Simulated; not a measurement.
Bk I, 97 electrons, occupied as [Rn] 5f9 7s2.

Calculated with a radial shooting solver on a logarithmic mesh with Libxc functionals: Dirac Kohn-Sham, exchange-only LDA, spin-unpolarised, spherical densities, point nucleus; open shells fill j = l - 1/2 first.

Energy parts (hartree):
part                   energy
total             -32202.9591
kinetic            40836.2250
electron-nucleus  -84457.1689
Hartree            11920.7297
exchange            -502.7449

Orbitals (lengths in bohr, moments of r in powers of bohr; r(90%) holds 90 % of the orbital's charge):
[
 {"orbital": "1s1/2", "occ.": "2", "eigenvalue (hartree)": "-4847.622", "r(90%)": "0.0234", "<r>": "0.01258", "<r^2>": "0.0002241", "<r^4>": "1.465e-07"},
 {"orbital": "2s1/2", "occ.": "2", "eigenvalue (hartree)": "-923.8946", "r(90%)": "0.0826", "<r>": "0.05196", "<r^2>": "0.003274", "<r^4>": "0.00001934"},
 {"orbital": "2p1/2", "occ.": "2", "eigenvalue (hartree)": "-892.1908", "r(90%)": "0.0712", "<r>": "0.04177", "<r^2>": "0.002230", "<r^4>": "0.00001089"},
 {"orbital": "2p3/2", "occ.": "4", "eigenvalue (hartree)": "-708.5457", "r(90%)": "0.0858", "<r>": "0.05271", "<r^2>": "0.003389", "<r^4>": "0.00002261"},
 {"orbital": "3s1/2", "occ.": "2", "eigenvalue (hartree)": "-237.0019", "r(90%)": "0.201", "<r>": "0.1357", "<r^2>": "0.02124", "<r^4>": "0.0006876"},
 {"orbital": "3p1/2", "occ.": "2", "eigenvalue (hartree)": "-222.6296", "r(90%)": "0.193", "<r>": "0.1271", "<r^2>": "0.01898", "<r^4>": "0.0005778"},
 {"orbital": "3p3/2", "occ.": "4", "eigenvalue (hartree)": "-179.7268", "r(90%)": "0.220", "<r>": "0.1467", "<r^2>": "0.02505", "<r^4>": "0.0009822"},
 {"orbital": "3d3/2", "occ.": "4", "eigenvalue (hartree)": "-157.5162", "r(90%)": "0.196", "<r>": "0.1261", "<r^2>": "0.01866", "<r^4>": "0.0006125"},
 {"orbital": "3d5/2", "occ.": "6", "eigenvalue (hartree)": "-149.0926", "r(90%)": "0.203", "<r>": "0.1318", "<r^2>": "0.02025", "<r^4>": "0.0007103"},
 {"orbital": "4s1/2", "occ.": "2", "eigenvalue (hartree)": "-62.10123", "r(90%)": "0.421", "<r>": "0.2935", "<r^2>": "0.09745", "<r^4>": "0.01360"},
 {"orbital": "4p1/2", "occ.": "2", "eigenvalue (hartree)": "-55.54034", "r(90%)": "0.422", "<r>": "0.2910", "<r^2>": "0.09658", "<r^4>": "0.01367"},
 {"orbital": "4p3/2", "occ.": "4", "eigenvalue (hartree)": "-44.04903", "r(90%)": "0.475", "<r>": "0.3291", "<r^2>": "0.1230", "<r^4>": "0.02199"},
 {"orbital": "4d3/2", "occ.": "4", "eigenvalue (hartree)": "-33.77743", "r(90%)": "0.479", "<r>": "0.3236", "<r^2>": "0.1206", "<r^4>": "0.02233"},
 {"orbital": "4d5/2", "occ.": "6", "eigenvalue (hartree)": "-31.70789", "r(90%)": "0.494", "<r>": "0.3347", "<r^2>": "0.1288", "<r^4>": "0.02536"},
 {"orbital": "4f5/2", "occ.": "6", "eigenvalue (hartree)": "-18.16431", "r(90%)": "0.492", "<r>": "0.3191", "<r^2>": "0.1187", "<r^4>": "0.02466"},
 {"orbital": "4f7/2", "occ.": "8", "eigenvalue (hartree)": "-17.60121", "r(90%)": "0.499", "<r>": "0.3244", "<r^2>": "0.1225", "<r^4>": "0.02620"},
 {"orbital": "5s1/2", "occ.": "2", "eigenvalue (hartree)": "-14.04068", "r(90%)": "0.848", "<r>": "0.6011", "<r^2>": "0.4043", "<r^4>": "0.2287"},
 {"orbital": "5p1/2", "occ.": "2", "eigenvalue (hartree)": "-11.39074", "r(90%)": "0.884", "<r>": "0.6214", "<r^2>": "0.4340", "<r^4>": "0.2682"},
 {"orbital": "5p3/2", "occ.": "4", "eigenvalue (hartree)": "-8.48277", "r(90%)": "0.999", "<r>": "0.7024", "<r^2>": "0.5542", "<r^4>": "0.4383"},
 {"orbital": "5d3/2", "occ.": "4", "eigenvalue (hartree)": "-4.63559", "r(90%)": "1.13", "<r>": "0.7745", "<r^2>": "0.6818", "<r^4>": "0.7007"},
 {"orbital": "5d5/2", "occ.": "6", "eigenvalue (hartree)": "-4.20420", "r(90%)": "1.17", "<r>": "0.8028", "<r^2>": "0.7325", "<r^4>": "0.8111"},
 {"orbital": "6s1/2", "occ.": "2", "eigenvalue (hartree)": "-1.94760", "r(90%)": "1.90", "<r>": "1.332", "<r^2>": "1.986", "<r^4>": "5.725"},
 {"orbital": "6p1/2", "occ.": "2", "eigenvalue (hartree)": "-1.17557", "r(90%)": "2.16", "<r>": "1.494", "<r^2>": "2.519", "<r^4>": "9.625"},
 {"orbital": "6p3/2", "occ.": "4", "eigenvalue (hartree)": "-0.73070", "r(90%)": "2.60", "<r>": "1.778", "<r^2>": "3.584", "<r^4>": "20.04"},
 {"orbital": "7s1/2", "occ.": "2", "eigenvalue (hartree)": "-0.12103", "r(90%)": "6.04", "<r>": "4.045", "<r^2>": "18.73", "<r^4>": "575.4"},
 {"orbital": "5f5/2", "occ.": "6", "eigenvalue (hartree)": "-0.10858", "r(90%)": "2.04", "<r>": "1.242", "<r^2>": "1.974", "<r^4>": "10.98"},
 {"orbital": "5f7/2", "occ.": "3", "eigenvalue (hartree)": "-0.05588", "r(90%)": "2.17", "<r>": "1.308", "<r^2>": "2.248", "<r^4>": "16.72"},
 {"orbital": "7p1/2", "occ.": "0", "eigenvalue (hartree)": "-0.02853", "r(90%)": "9.22", "<r>": "5.923", "<r^2>": "41.48", "<r^4>": "3259"},
 {"orbital": "6d3/2", "occ.": "0", "eigenvalue (hartree)": "-0.01671", "r(90%)": "6.81", "<r>": "3.925", "<r^2>": "20.40", "<r^4>": "1209"},
 {"orbital": "7p3/2", "occ.": "0", "eigenvalue (hartree)": "-0.01194", "r(90%)": "12.1", "<r>": "7.645", "<r^2>": "70.47", "<r^4>": "10350"},
 {"orbital": "6d5/2", "occ.": "0", "eigenvalue (hartree)": "-0.00405", "r(90%)": "8.61", "<r>": "4.811", "<r^2>": "32.70", "<r^4>": "4220"}
]

The highest occupied level is 5f7/2 at -1.521 eV. The density falls to 0.001 e/bohr^3 at r = 5.14 bohr.

Time and hardware: the run behind this took 0.28 s of wall time on one thread (processor not recorded).
